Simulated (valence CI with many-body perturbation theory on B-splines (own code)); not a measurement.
Values are calculated unless marked as measured or tabulated.
**Hyperfine factors and g values of Rn⁷²⁺**

Level of theory: valence CI with perturbative core correlation (CI+MBPT): four valence electrons over a frozen Dirac-Fock core [Ne], a basis of 11 s, 11 p, 10 d, 8 f, 5 g, 2 h functions for each j, with the one-electron correlation potential Σ1 (screened to all orders), the two-electron term Σ2, the three-electron term Σ3, Breit, model QED; selected single and double excitations, second order for the rest, scaled by the run's own slope (own B-spline code, finite nucleus).

No measured spectrum was set against this ion. As an estimate, large intervals hold to a few tenths of a per cent, small ones and those within an open d or f shell to about a per cent. Among the levels kept, up to 590 cm⁻¹ of a level comes from second order outside the variational space, and about a tenth of that is noise between levels of different J, which matters for small intervals.

A/g_I is the dipole constant over the nuclear g factor μ/I (μ in nuclear magnetons, uniformly magnetised nucleus), B/Q the quadrupole constant per barn. Both hold the static response of the core; the bare values leave it out. Large factors of s and p1/2 electrons are usually good to 5 to 10 %; those of open d and f shells near neutrality can be off by tens of per cent, and small factors of p3/2, d and f electrons come from cancelling terms and can be off by a factor of two or in sign, in half-filled shells by more. B is blank for J = 1/2, where it vanishes, and for nearly pure S terms. Energies count from the lowest level. Levels with J = 0 are left out.

Levels are named by their leading jj configuration (3d3/2^4 stands for four electrons in 3d with j = 3/2), which in mixed levels can hold well under half, so a name can repeat and another be missing. Letters in brackets count levels of one name in rising energy.

| Level | E (Ry) | g | A/g_I (MHz) | A/g_I bare | B/Q (MHz/b) | B/Q bare |
| --- | --- | --- | --- | --- | --- | --- |
| (3s^2 3p1/2 3p3/2) J=1 | 53.78 | 1.484 | -601000 | -586000 | 381000 | 377000 |
| (3s^2 3p1/2 3p3/2) J=2 | 54.57 | 1.151 | 1330000 | 1310000 | 727000 | 719000 |
| (3s 3p1/2^2 3p3/2) J=2 | 69.76 | 1.497 | 3260000 | 3210000 | 726000 | 718000 |
| (3s 3p1/2^2 3p3/2) J=1 | 72.01 | 1.045 | -2210000 | -2160000 | 355000 | 352000 |
| (3s^2 3p1/2 3d3/2) J=2 | 73.35 | 0.749 | 1220000 | 1210000 | 157000 | 160000 |
| (3s^2 3p1/2 3d3/2) J=1 | 77.56 | 0.890 | -1220000 | -1180000 | 140000 | 140000 |
| (3s^2 3p1/2 3d5/2) J=2 | 87.11 | 1.275 | -560000 | -544000 | 118000 | 120000 |
| (3s^2 3p1/2 3d5/2) J=3 | 87.28 | 1.095 | 769000 | 761000 | 128000 | 131000 |
| (3s 3p1/2^2 3d3/2) J=1 | 89.73 | 0.455 | -2800000 | -2740000 | 66800 | 68500 |
| (3s 3p1/2^2 3d3/2) J=2 | 90.41 | 1.105 | 3170000 | 3120000 | 130000 | 133000 |
| (3s 3p1/2^2 3d5/2) J=3 | 103.08 | 1.329 | 2090000 | 2060000 | 124000 | 127000 |
| (3s 3p1/2^2 3d5/2) J=2 | 104.34 | 1.030 | -1920000 | -1880000 | 99900 | 103000 |
| (3s^2 3p3/2^2) J=2 | 109.02 | 1.309 | 372000 | 370000 | 35200 | 34800 |
| (3s 3p1/2 3p3/2^2) J=2 [a] | 122.56 | 1.523 | 1990000 | 1960000 | 99700 | 98400 |
| (3s 3p1/2 3p3/2^2) J=3 | 124.29 | 1.306 | 2870000 | 2820000 | 30700 | 30400 |
| (3s 3p1/2 3p3/2^2) J=2 [b] | 126.41 | 1.088 | 367000 | 367000 | -20800 | -20300 |
| (3s 3p1/2 3p3/2^2) J=1 [a] | 126.57 | 1.257 | 2010000 | 1980000 | -501000 | -496000 |
| (3s 3p1/2 3p3/2^2) J=1 [b] | 127.67 | 1.325 | 2370000 | 2330000 | 426000 | 421000 |
| (3s^2 3p3/2 3d3/2) J=3 | 130.45 | 1.067 | 370000 | 370000 | 853000 | 848000 |
| (3s^2 3p3/2 3d3/2) J=1 | 131.14 | 1.115 | 479000 | 478000 | -382000 | -379000 |
| (3s^2 3p3/2 3d3/2) J=2 | 131.18 | 1.052 | -44700 | -36300 | -46900 | -46400 |
| (3s^2 3p3/2 3d5/2) J=4 | 140.30 | 1.232 | 187000 | 189000 | 924000 | 918000 |
| (3s 3p1/2 3p3/2 3d3/2) J=2 [a] | 140.97 | 1.125 | 785000 | 778000 | -36300 | -35800 |
| (3s^2 3p3/2 3d5/2) J=2 | 141.24 | 1.211 | 118000 | 122000 | -493000 | -487000 |
| (3s 3p1/2 3p3/2 3d3/2) J=1 [a] | 141.68 | 1.107 | 1110000 | 1100000 | -345000 | -343000 |
| (3s 3p1/2 3p3/2 3d3/2) J=3 [a] | 142.20 | 1.114 | 1850000 | 1820000 | 281000 | 280000 |
| (3s^2 3p3/2 3d5/2) J=3 | 143.06 | 1.205 | 203000 | 205000 | -50800 | -47400 |
| (3p1/2^2 3p3/2^2) J=2 | 143.10 | 1.217 | 1220000 | 1210000 | -50100 | -50400 |
| (3s 3p1/2 3p3/2 3d3/2) J=4 | 143.76 | 1.136 | 2250000 | 2210000 | 784000 | 779000 |
| (3s^2 3p3/2 3d5/2) J=1 | 144.04 | 1.069 | -65100 | -57600 | 124000 | 124000 |
| (3s 3p1/2 3p3/2 3d3/2) J=2 [b] | 144.94 | 0.906 | 1460000 | 1440000 | -266000 | -262000 |
| (3s 3p1/2 3p3/2 3d3/2) J=3 [b] | 145.65 | 1.206 | 1820000 | 1790000 | 641000 | 636000 |
| (3s 3p1/2 3p3/2 3d3/2) J=1 [b] | 146.05 | 1.608 | 4680000 | 4600000 | 266000 | 264000 |
| (3s 3p1/2 3p3/2 3d3/2) J=3 [c] | 146.38 | 0.973 | 430000 | 430000 | 631000 | 628000 |

Time and hardware: a run of the calculation behind this took 90 s on one thread of Arm Neoverse V2. The host was shared with other jobs.
